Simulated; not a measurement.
Neutral bohrium inside a hard spherical wall (all orbitals vanish at R), configuration held at [Rn] 5f14 6d5 7s2 and not refilled when levels cross. Method: scalar-relativistic Kohn-Sham, PBE, spin-polarised, spherical densities, point nucleus; open shells are filled with parallel spins first (spin-orbit coupling, left out, can overturn this in heavy ions); computed with a radial shooting solver on a logarithmic mesh with Libxc functionals. Eigenvalues in eV for spin up, with the zero of energy where the potential of the charges vanishes at infinity; a dash marks a level that is unbound or too diffuse for the functional's potential to be trusted. A positive occupied level is held by the wall or, in an anion where self-interaction has pushed it up, behind a barrier. The pressure on the wall is -dE/dV.

R (bohr)  E (hartree)  kinetic (hartree)    e(6p)    e(5f)   e(7s)   e(6d)  e(7p, empty)  e(7d, empty)  pressure (GPa)
free      -41569.2775          53656.060  -44.190  -35.904  -8.077  -5.260        -1.390             -               0
20        -41569.2775          53656.060  -44.190  -35.904  -8.077  -5.260        -1.390             -        < 0.0001
15        -41569.2775          53656.060  -44.190  -35.904  -8.077  -5.260        -1.386         1.312        < 0.0001
12        -41569.2774          53656.060  -44.188  -35.902  -8.076  -5.259        -1.359         1.926        0.000311
10        -41569.2773          53656.062  -44.172  -35.886  -8.064  -5.245        -1.264         2.815         0.00620
5         -41569.1296          53657.012  -41.300  -32.842  -5.415  -2.657         4.491        18.304            19.0
2.5       -41561.7479          53688.949  -12.626   -0.417  53.373  33.868        93.778        145.90            5690
1.5       -41480.9155          53988.619   140.60   119.63  420.63  238.86        541.24        658.25          280000

Timing: 8 timed runs behind this needed 0.3 to 0.41 s of wall time each (median 0.4 s), on one thread (processor not recorded).
